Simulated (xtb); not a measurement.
C6H14B, charge +1, singlet, from a rough starting geometry (a state made from the parent by changing its charge); xtb 6.7.1 with GFN2-xTB.

Input for xtb:
```
$ xtb mol.xyz --gfn 2 --chrg 1 --opt vtight --json

# file mol.xyz
21

C     -2.34562898    -1.16345614     0.56721644
C     -1.38042236    -0.71713692    -0.43522123
B      0.04623421    -0.31847971    -0.27622159
C      0.29679929     1.24097347     0.01816130
C     -0.80747870     2.21217131     0.04595336
C      1.23409507    -1.23500844    -0.31951620
C      2.59088831    -0.68833917    -0.02385892
H     -1.93017491    -1.17956681     1.57144495
H     -3.19799323    -0.54123607     0.49735100
H     -2.73152061    -2.12348371     0.33580615
H     -1.80836964    -0.73515641    -1.44495699
H      1.12010935     1.58237639    -0.72347861
H      0.85544295     1.32662455     0.99902758
H     -1.35490226     2.30536896    -0.98153281
H     -0.39779554     3.34069046     0.23841269
H     -1.56945430     2.02799697     0.79585976
H      1.24371795    -1.72381449    -1.36457118
H      1.04633411    -2.06073955     0.34424547
H      3.35441710    -1.44053687    -0.15652658
H      2.68489631    -0.23640843     0.93648816
H      2.91520820     0.13575452    -0.72427274
```

Output, abridged:

```
   ID    Z sym.   atoms
    1    6 C      1, 2, 4-7
    2    5 B      3
    3    1 H      8-21

           -------------------------------------------------
          |                Calculation Setup                |
           -------------------------------------------------

           -------------------------------------------------
          |                 G F N 2 - x T B                 |
           -------------------------------------------------

          ...................................................
          :                      SETUP                      :
          :.................................................:
          :  # basis functions                  42          :
          :  # atomic orbitals                  42          :
          :  # shells                           28          :
          :  # electrons                        40          :
          :  max. iterations                   250          :
          :  Hamiltonian                  GFN2-xTB          :
          :  restarted?                      false          :
          :  GBSA solvation                  false          :
          :  PC potential                    false          :
          :  electronic temp.          300.0000000     K    :
          :  accuracy                    1.0000000          :
          :  -> integral cutoff          0.2500000E+02      :
          :  -> integral neglect         0.1000000E-07      :
          :  -> SCF convergence          0.1000000E-05 Eh   :
          :  -> wf. convergence          0.1000000E-03 e    :
          :  Broyden damping             0.4000000          :
          :  net charge                          1          :
          :  unpaired electrons                  0          :
          ...................................................

 iter      E             dE          RMSdq      gap      omega  full diag
   1    -20.7859567 -0.207860E+02  0.591E+00    2.51       0.0  T
   2    -20.9169720 -0.131015E+00  0.364E+00    1.20       1.0  T
   3    -20.9193584 -0.238647E-02  0.289E+00    2.62       1.0  T
   4    -20.9967005 -0.773420E-01  0.957E-01    1.32       1.0  T
   5    -21.0114011 -0.147007E-01  0.486E-01    1.69       1.0  T
   6    -21.0155086 -0.410752E-02  0.204E-01    1.51       1.0  T
   7    -21.0159103 -0.401663E-03  0.716E-02    1.50       1.0  T
   8    -21.0160000 -0.897357E-04  0.195E-02    1.52       1.1  T
   9    -21.0160061 -0.610188E-05  0.585E-03    1.52       3.7  T
[...]
 * total energy  :   -20.7189533 Eh     change       -0.1072533E-04 Eh
 * total energy  :   -20.7189617 Eh     change       -0.8422382E-05 Eh
 * total energy  :   -20.7189615 Eh     change        0.2057150E-06 Eh
 * total energy  :   -20.7189695 Eh     change       -0.7996029E-05 Eh
 * total energy  :   -20.7189718 Eh     change       -0.2275767E-05 Eh
 * total energy  :   -20.7189733 Eh     change       -0.1561387E-05 Eh
 * total energy  :   -20.7189743 Eh     change       -0.9969156E-06 Eh
 * total energy  :   -20.7189748 Eh     change       -0.4510063E-06 Eh
 * total energy  :   -20.7189750 Eh     change       -0.2227389E-06 Eh
 * total energy  :   -20.7189753 Eh     change       -0.2583692E-06 Eh
 * total energy  :   -20.7189754 Eh     change       -0.1192086E-06 Eh
 * total energy  :   -20.7189754 Eh     change       -0.6944177E-08 Eh
   *** GEOMETRY OPTIMIZATION CONVERGED AFTER 26 ITERATIONS ***
         :: total energy             -20.718975396797 Eh    ::
[...]
     1   6 C    3.983 --     2 C    1.205     8 H    0.976    10 H    0.881
                             9 H    0.861
     2   6 C    3.819 --     3 B    1.231     1 C    1.205    11 H    0.936
                             4 C    0.126     6 C    0.108
     3   5 B    3.343 --     2 C    1.231     6 C    0.934     4 C    0.924
     4   6 C    3.991 --     5 C    1.026    13 H    0.926     3 B    0.924
                            12 H    0.911     2 C    0.126
     5   6 C    3.989 --     4 C    1.026    14 H    0.987    16 H    0.984
                            15 H    0.964
     6   6 C    3.993 --     7 C    1.029     3 B    0.934    18 H    0.928
                            17 H    0.927     2 C    0.108
     7   6 C    3.985 --     6 C    1.029    21 H    0.981    20 H    0.980
                            19 H    0.953
     8   1 H    0.990 --     1 C    0.976
     9   1 H    0.971 --     1 C    0.861
    10   1 H    0.972 --     1 C    0.881
    11   1 H    0.984 --     2 C    0.936
    12   1 H    0.988 --     4 C    0.911
    13   1 H    0.989 --     4 C    0.926
    14   1 H    0.997 --     5 C    0.987
    15   1 H    0.992 --     5 C    0.964
    16   1 H    0.997 --     5 C    0.984
    17   1 H    0.991 --     6 C    0.927
    18   1 H    0.991 --     6 C    0.928
    19   1 H    0.987 --     7 C    0.953
    20   1 H    0.996 --     7 C    0.980
    21   1 H    0.995 --     7 C    0.981
 ---------------------------------------------------------------------------

Topologies differ in total number of bonds
Writing topology from bond orders to xtbtopo.mol

molecular dipole:
                 x           y           z       tot (Debye)
 q only:       -1.042      -0.754      -0.147
   full:       -1.187      -0.838      -0.257       3.751
molecular quadrupole (traceless):
                xx          xy          yy          xz          yz          zz
 q only:        9.671       3.872      -1.135      -1.359       0.130      -8.536
  q+dip:        9.606       4.773      -1.556      -0.378       0.331      -8.050
   full:        8.932       4.226      -1.290      -0.793       0.246      -7.642

optimized geometry written to: xtbopt.xyz

           -------------------------------------------------
          | TOTAL ENERGY              -20.718975396797 Eh   |
          | GRADIENT NORM               0.000140511129 Eh/α |
          | HOMO-LUMO GAP               1.679311391264 eV   |
           -------------------------------------------------
```
